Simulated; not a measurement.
Results of a calculation; reference values are marked as such.
Fractional charge and spin in the 7s shell of curium: the spin-up occupation runs from 0 to 1 and the spin-down occupation from 0 to 1; the fullest corner is Cm, [Rn] 5f(up 3.5, down 3.5) 6d(up 0.5, down 0.5) 7s(up 1, down 1). Level of theory: scalar-relativistic Kohn-Sham, PBEsol, spin-polarised, spherical densities, finite nucleus; Fermi nuclear charge, rms radius of each element as measured or else 0.836 A^(1/3) + 0.57 fm (a radial shooting solver on a logarithmic mesh with Libxc functionals). Energy (eV) minus the two flat planes that join the four corners (they meet along the diagonal where the two added fractions sum to one electron); zero is where a piecewise linear energy would lie.

down \ up,0,0.25,0.5,0.75,1
0,0.000,-0.517,-0.688,-0.515,0.000
0.25,-0.517,-0.630,-0.407,0.152,-0.462
0.5,-0.688,-0.407,0.204,-0.366,-0.612
0.75,-0.515,0.152,-0.366,-0.568,-0.456
1,0.000,-0.462,-0.612,-0.456,0.000

Corners above the fullest one (they belong to Cm+ and the next ion): (up 1, down 0) 6.961 eV, (up 0, down 1) 6.961 eV, (up 0, down 0) 19.950 eV. With half an added electron in each spin the energy lies 0.204 eV from the planes, and with half an added electron in spin up alone -0.688 eV. The planes are only a guide here: the flat-plane condition holds for ground states with one frontier orbital, while this shell lies below other occupied shells, so the corners above the fullest one are inner-hole states and not the ground states of those ions.

Time and hardware: 15 timed runs behind this took 0.4 to 0.49 s of wall time each (median 0.43 s), on one thread of Intel Xeon Platinum 8488C. The hosts were shared with other jobs.
